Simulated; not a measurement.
The same path of C2H5FSSi (10 atoms, charge 0, multiplicity 1) was run twice with different band settings. Lost on the way: C2–S5, C4–H10. Made: S5–H10.

Computed with an electronic-structure code, RKS PBE0/6-31G.

Relaxed end points:

```xyz
10
Properties=species:S:1:pos:R:3
F -1.911 -0.083 0.015
C -0.533 0.093 -0.233
Si 0.508 -1.290 0.587
C -0.118 1.499 -0.379
S -0.120 0.557 -2.034
H 0.170 -1.344 2.049
H 1.955 -0.944 0.400
H 0.170 -2.591 -0.069
H -0.901 2.246 -0.302
H 0.863 1.805 -0.031
```

```xyz
10
Properties=species:S:1:pos:R:3
F -1.944 0.058 0.984
C -0.741 0.087 0.266
Si 0.390 -1.412 0.641
C -0.558 1.121 -0.557
S 0.872 1.187 -1.680
H -0.064 -1.965 1.957
H 1.818 -0.970 0.719
H 0.238 -2.458 -0.425
H -1.300 1.906 -0.649
H 1.374 2.395 -1.253
```

Common settings: spring 5.0 eV/Å²; optimiser quadratic models (default); start path through a guess of the saddle point; force threshold 0.03 eV/Å; end points relaxed.

| run | movable images | climbing image | iteration limit |
| --- | --- | --- | --- |
| 1 | 7 | yes | 39 |
| 2 | 8 | no | 43 |

**Question.** What does each run give, and how far can it be trusted?

**Answer.** Run 1: converged after 16 iterations, highest image 3.647 eV above the first end. Neighbouring images differ by up to 2.0 eV, so the band resolves the path poorly. A vibrational analysis at the climbing image gives one clearly imaginary mode, 829i cm⁻¹: a first-order saddle point.
Run 2: converged after 35 iterations, highest image 1.981 eV above the first end. No image climbed, so the highest image needn't sit at the top of the path.
The orbitals stay closed-shell, which can raise the energy where a bond breaks towards radicals; this wasn't checked here. Limits of this set-up: no polarisation functions.

Wall-clock times: PBE0/6-31G relaxation (2 runs, 10 atoms), 34 to 65 s each; PBE0/6-31G vibrational analysis, 2.7 min; PBE0/6-31G path search (2 runs, 10 atoms), 6.8 to 16 min each. They ran on one thread (processor not recorded). Launch command: `dft run input.yaml --threads 1 --pin off --max-ram 2048MiB --backend cpu --events-out ev --progress --plain --runs-dir out`. Each time covers all that its run computed. The program was a development build.
